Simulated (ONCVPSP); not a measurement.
thorium (Th) ONCV: all-electron and pseudo phase curves

- Element: thorium
- Generator: ONCVPSP 4.0.1
- Type: optimised norm-conserving Vanderbilt (ONCV)
- Functional: PBE
- Relativity: scalar-relativistic
- Frozen core: [Xe] 4f14 5d10
- Valence charge: 12
- Reference configuration: 6s2 6p6 6d2 (charge +2)
- Partial waves: 6s: rc 2.45 bohr, ncon 4, nbas 7, qcut 5.4 1/bohr, local; 6p: rc 2.70 bohr, ncon 4, nbas 8, qcut 5.8 1/bohr, 2 projectors, debl 1.6 Ha; 6d: rc 2.45 bohr, ncon 4, nbas 8, qcut 3.8 1/bohr, 2 projectors, debl 2.6 Ha; f scattering state at 0.23 Ha: rc 2.80 bohr, ncon 3, nbas 6, qcut 3.4 1/bohr, 2 projectors, debl 0.9 Ha
- Local potential: the s channel
- Core correction: Teter function, fcfact 4, rcfact 1.6

In the f channel the program set the typed energies aside and used -0.611, 0.289 Ha.

The phase is arctan(r·R′/R) of the radial function R(r), unwrapped; energies in Ha, scanned from -4 to 5 Ha. A pole is an energy at which the radial function vanishes at the test radius. The pseudo phase is shifted by a multiple of π to meet the all-electron one at the reference energy, and phase errors are pseudo minus all-electron; the curves can meet again beyond the range given. Levels narrower than the energy grid can be missing from the lists of poles.

| channel | radius (bohr) | reference energy (Ha) | poles, all-electron | poles, pseudo | unbroken range about the reference energy with phases within 0.05 rad | phase error 1 Ha above the reference energy (rad) |
| --- | --- | --- | --- | --- | --- | --- |
| s | 2.49 | -2.16 | -1.96, 2.58 | -1.97, 1.29 | -2.4 to -1.3 | -0.067 |
| p | 2.73 | -1.33 | -1.06, 2.66 | -1.06, 2.57 | below 3.6 | -0.000 |
| d | 2.49 | -0.55 | -3.81, 0.67 | 0.66 | above -3.8 | -0.001 |
| f | 2.83 | -0.61 | -0.51, 1.84 | -0.51, 1.78 | below 2.8 | -0.002 |

Phases in the s channel:

```
E (Ha)  all-electron  pseudo
 -3.98         1.342   1.338
 -3.50         1.298   1.292
 -3.02         1.205   1.193
 -2.54         0.713   0.667
 -2.06        -1.491  -1.492
 -1.58        -1.732  -1.753
 -1.10        -1.878  -1.958
 -0.62        -2.127  -2.564
 -0.14        -2.947  -4.077
  0.34        -4.094  -4.493
  0.82        -4.434  -4.632
  1.30        -4.565  -4.713
  1.78        -4.636  -4.785
  2.26        -4.686  -4.880
  2.74        -4.726  -5.107
  3.22        -4.764  -6.550
  3.70        -4.808  -7.533
  4.18        -4.870  -7.702
  4.66        -4.987  -7.773
```

The ONCVPSP run behind this took 5.4 s of wall time on one thread (processor not recorded).
